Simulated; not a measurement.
Results of a calculation; reference values are marked as such.
Species: Rf. Configuration: [Rn] 5f14 6d2 7s2. Level of theory: scalar-relativistic Kohn-Sham, PBEsol, spin-polarised, spherical densities, point nucleus; open shells are filled with parallel spins first (spin-orbit coupling, left out, can overturn this in heavy ions); hard spherical wall at 2.5 bohr (a radial shooting solver on a logarithmic mesh with Libxc functionals).

Local quantities along the radius. ELF = 1/(1 + alpha^2) is the electron localisation function; alpha = (tau - tau_W)/tau_unif compares the Pauli kinetic energy density with that of the uniform gas (summed over spins). tau is taken from the large components.

r (bohr)     ELF    alpha
0.0009532  1.000  0.01788
0.001092   1.000  0.01970
0.001251   1.000  0.02188
0.001433   0.999  0.02452
0.001642   0.999  0.02775
0.001881   0.999  0.03177
0.002156   0.999  0.03685
0.00247    0.998  0.04335
0.002829   0.997  0.05182
0.003242   0.996  0.06307
0.003714   0.994  0.07830
0.004221   0.991  0.09791
0.004836   0.984   0.1270
0.00554    0.972   0.1688
0.006347   0.950   0.2300
0.007272   0.907   0.3203
0.008332   0.830   0.4528
0.009545   0.709   0.6412
0.01094    0.559   0.8877
0.01253    0.427    1.159
0.01435    0.349    1.366
0.01645    0.337    1.404
0.01884    0.389    1.254
0.02159    0.494    1.012
0.02473    0.615   0.7908
0.02833    0.707   0.6433
0.03246    0.749   0.5784
0.03719    0.736   0.5983
0.04261    0.659   0.7191
0.04882    0.521   0.9583
0.05593    0.390    1.251
0.06407    0.349    1.364
0.07341    0.424    1.166
0.0841     0.567   0.8742
0.09636    0.676   0.6927
0.1104     0.694   0.6647
0.1265     0.601   0.8145
0.1449     0.425    1.163
0.166      0.327    1.435
0.1902     0.406    1.210
0.2179     0.586   0.8401
0.2496     0.697   0.6593
0.286      0.691   0.6689
0.3251     0.572   0.8656
0.3724     0.371    1.302
0.4267     0.299    1.532
0.4888     0.430    1.151
0.5601     0.592   0.8307
0.6417     0.626   0.7730
0.7351     0.577   0.8567
0.8422     0.514   0.9732
0.9649     0.480    1.041
1.105      0.469    1.063
1.267      0.460    1.083
1.451      0.473    1.055
1.662      0.546   0.9122
1.905      0.624   0.7764
2.182      0.507   0.9857

On this mesh the ELF has minima near r = 0.016, 0.064, 0.17, 0.43, 1.3 bohr, which separate the shells, and maxima near 0.032 (0.75), 0.11 (0.69), 0.25 (0.70), 0.64 (0.63), 1.9 (0.62).

Time and hardware: the calculation behind this took 0.5 s on one thread of Arm Neoverse N1. The host was shared with other jobs, which can slow a run.
